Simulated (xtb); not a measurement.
xtb input (GFN1-xTB):

```bash
xtb mol.xyz --gfn 1 --sp --chrg -1 --uhf 0
```
mol.xyz:
```
10

Si    -2.10721140    -0.49763058     0.12374279
C     -0.29625681    -0.23808058     0.01016878
N      0.56956833    -1.22625581    -0.09195486
C      1.86105375    -0.74873783    -0.16037740
C      2.11803163     0.61954623    -0.11924613
S      0.55117900     1.30860654     0.01830156
H     -2.81337838     0.81057804     0.22862987
H     -2.69759319    -1.19761141    -1.05611421
H     -2.53468075    -1.29930873     1.30914080
H      2.64379817    -1.49711063    -0.24646803
```

Output:

```
           -------------------------------------------------
          |                Calculation Setup                |
           -------------------------------------------------

           -------------------------------------------------
          |                 G F N 1 - x T B                 |
           -------------------------------------------------

        Reference                      10.1021/acs.jctc.7b00118
      * Hamiltonian:
        H0-scaling (s, p, d)           1.850000    2.250000    2.000000
        zeta-weighting                 0.000000
      * Dispersion:
        s8                             2.400000
        a1                             0.630000
        a2                             5.000000
        s9                             0.000000
      * Repulsion:
        kExp                           1.500000
        rExp                           1.000000
      * Coulomb:
        alpha                          2.000000
        third order                    atomic
        anisotropic                    false
      * Halogen bond correction:
        rad-scale                      1.300000
        damping                        0.440000

          ...................................................
          :                      SETUP                      :
          :.................................................:
          :  # basis functions                  44          :
          :  # atomic orbitals                  42          :
          :  # shells                           22          :
          :  # electrons                        32          :
          :  # halogen bonds                     0          :
          :  max. iterations                   250          :
          :  Hamiltonian                  GFN1-xTB          :
          :  restarted?                      false          :
          :  GBSA solvation                  false          :
          :  PC potential                    false          :
          :  electronic temp.          300.0000000     K    :
          :  accuracy                    1.0000000          :
          :  -> integral cutoff          0.2500000E+02      :
          :  -> integral neglect         0.1000000E-07      :
          :  -> SCF convergence          0.1000000E-05 Eh   :
          :  -> wf. convergence          0.2000000E-04 e    :
          :  Broyden damping             0.4000000          :
          :  net charge                         -1          :
          :  unpaired electrons                  0          :
          ...................................................

 iter      E             dE          RMSdq      gap      omega  full diag
   1    -17.5050374 -0.175050E+02  0.822E+00    2.84       0.0  T
   2    -17.5448840 -0.398466E-01  0.474E+00    2.02       1.0  T
   3    -17.5338865  0.109975E-01  0.185E+00    2.72       1.0  T
   4    -17.5521105 -0.182240E-01  0.217E-01    2.26       1.0  T
   5    -17.5525189 -0.408374E-03  0.715E-02    2.29       1.0  T
   6    -17.5525440 -0.250420E-04  0.241E-02    2.28       1.3  T
   7    -17.5525511 -0.717371E-05  0.588E-03    2.28       5.4  T
   8    -17.5525512 -0.832850E-07  0.191E-03    2.28      16.5  T
   9    -17.5525512 -0.657062E-08  0.750E-05    2.28     421.7  T
  10    -17.5525512 -0.183356E-10  0.228E-05    2.28    1387.1  T

   *** convergence criteria satisfied after 10 iterations ***

         #    Occupation            Energy/Eh            Energy/eV
      -------------------------------------------------------------
         1        2.0000           -0.6765890             -18.4109
       ...           ...                  ...                  ...
        10        2.0000           -0.3043653              -8.2822
        11        2.0000           -0.2805310              -7.6336
        12        2.0000           -0.2561414              -6.9700
        13        2.0000           -0.2288428              -6.2271
        14        2.0000           -0.2208022              -6.0083
        15        2.0000           -0.1992058              -5.4207
        16        2.0000           -0.1680523              -4.5729 (HOMO)
        17                         -0.0842261              -2.2919 (LUMO)
        18                         -0.0285394              -0.7766
        19                         -0.0079682              -0.2168
        20                         -0.0076830              -0.2091
        21                          0.0173987               0.4734
       ...                                ...                  ...
        42                          1.4179990              38.5857
      -------------------------------------------------------------
                  HL-Gap            0.0838263 Eh            2.2810 eV
             Fermi-level           -0.1261392 Eh           -3.4324 eV

 SCC (total)                   0 d,  0 h,  0 min,  0.026 sec
 SCC setup                      ...        0 min,  0.000 sec (  0.305%)
 Dispersion                     ...        0 min,  0.000 sec (  0.144%)
 classical contributions        ...        0 min,  0.000 sec (  0.061%)
 integral evaluation            ...        0 min,  0.007 sec ( 28.837%)
 iterations                     ...        0 min,  0.008 sec ( 29.666%)
 molecular gradient             ...        0 min,  0.010 sec ( 40.171%)
 printout                       ...        0 min,  0.000 sec (  0.774%)

         :::::::::::::::::::::::::::::::::::::::::::::::::::::
         ::                     SUMMARY                     ::
         :::::::::::::::::::::::::::::::::::::::::::::::::::::
         :: total energy             -17.398494009555 Eh    ::
         :: gradient norm              0.047386640851 Eh/a0 ::
         :: HOMO-LUMO gap              2.281028879819 eV    ::
         ::.................................................::
         :: SCC energy               -17.552551226406 Eh    ::
         :: -> electrostatic           0.114413341914 Eh    ::
         :: repulsion energy           0.158558521722 Eh    ::
         :: dispersion energy         -0.004501304871 Eh    ::
         :: halogen bond corr.         0.000000000000 Eh    ::
         :: add. restraining           0.000000000000 Eh    ::
         :: total charge              -1.000000000000 e     ::
         :::::::::::::::::::::::::::::::::::::::::::::::::::::

           -------------------------------------------------
          |                Property Printout                |
           -------------------------------------------------

    * Orbital Energies and Occupations

         #    Occupation            Energy/Eh            Energy/eV
      -------------------------------------------------------------
         1        2.0000           -0.6765890             -18.4109
       ...           ...                  ...                  ...
         4        2.0000           -0.4110592             -11.1855
         5        2.0000           -0.3799854             -10.3399
         6        2.0000           -0.3671439              -9.9905
         7        2.0000           -0.3379134              -9.1951
         8        2.0000           -0.3230063              -8.7894
         9        2.0000           -0.3184759              -8.6662
        10        2.0000           -0.3043653              -8.2822
        11        2.0000           -0.2805310              -7.6336
        12        2.0000           -0.2561414              -6.9700
        13        2.0000           -0.2288428              -6.2271
        14        2.0000           -0.2208022              -6.0083
        15        2.0000           -0.1992058              -5.4207
        16        2.0000           -0.1680523              -4.5729 (HOMO)
Note: The following floating-point exceptions are signalling: IEEE_DENORMAL
normal termination of xtb
        17                         -0.0842261              -2.2919 (LUMO)
        18                         -0.0285394              -0.7766
        19                         -0.0079682              -0.2168
        20                         -0.0076830              -0.2091
        21                          0.0173987               0.4734
        22                          0.0357512               0.9728
        23                          0.0682472               1.8571
        24                          0.0862691               2.3475
        25                          0.0876558               2.3852
        26                          0.1001829               2.7261
        27                          0.1032081               2.8084
       ...                                ...                  ...
        42                          1.4179990              38.5857
      -------------------------------------------------------------
                  HL-Gap            0.0838263 Eh            2.2810 eV
             Fermi-level           -0.1261392 Eh           -3.4324 eV

  Mulliken/CM5 charges         n(s)   n(p)   n(d)
     1Si    0.04081 -0.23224   1.265  2.108  0.586
     2C     0.08430  0.21319   1.057  2.859  0.000
     3N    -0.38329 -0.55923   1.572  3.811  0.000
     4C     0.08733  0.10965   1.025  2.888  0.000
     5C    -0.36722 -0.35079   1.406  2.961  0.000
     6S    -0.09346 -0.11459   1.918  4.137  0.038
     7H    -0.10648 -0.02666   1.106  0.000  0.000
     8H    -0.10047 -0.02136   1.100  0.000  0.000
     9H    -0.10047 -0.02136   1.100  0.000  0.000
    10H    -0.06105  0.00337   1.061  0.000  0.000

Wiberg/Mayer (AO) data.
largest (>0.10) Wiberg bond orders for each atom

 ---------------------------------------------------------------------------
     #   Z sym  total        # sym  WBO       # sym  WBO       # sym  WBO
 ---------------------------------------------------------------------------
     1  14 Si   4.419 --     2 C    1.232     7 H    0.943     9 H    0.939
                             8 H    0.939     3 N    0.131
     2   6 C    3.936 --     3 N    1.436     1 Si   1.232     6 S    1.018
                             5 C    0.137
     3   7 N    3.068 --     2 C    1.436     4 C    1.294     6 S    0.163
                             1 Si   0.131
     4   6 C    3.947 --     5 C    1.535     3 N    1.294    10 H    0.974
     5   6 C    3.081 --     4 C    1.535     6 S    1.273     2 C    0.137
     6  16 S    2.598 --     5 C    1.273     2 C    1.018     3 N    0.163
     7   1 H    0.987 --     1 Si   0.943
     8   1 H    0.988 --     1 Si   0.939
     9   1 H    0.988 --     1 Si   0.939
    10   1 H    1.036 --     4 C    0.974
 ---------------------------------------------------------------------------

Topologies differ in total number of bonds
Writing topology from bond orders to xtbtopo.mol

 dipole moment from electron density (au)
     X       Y       Z
  -1.2982   0.1990   0.0980  total (Debye):    3.348

           -------------------------------------------------
          | TOTAL ENERGY              -17.398494009555 Eh   |
          | GRADIENT NORM               0.047386640851 Eh/α |
          | HOMO-LUMO GAP               2.281028879819 eV   |
           -------------------------------------------------

------------------------------------------------------------------------
------------------------------------------------------------------------
 total:
 SCF:
```
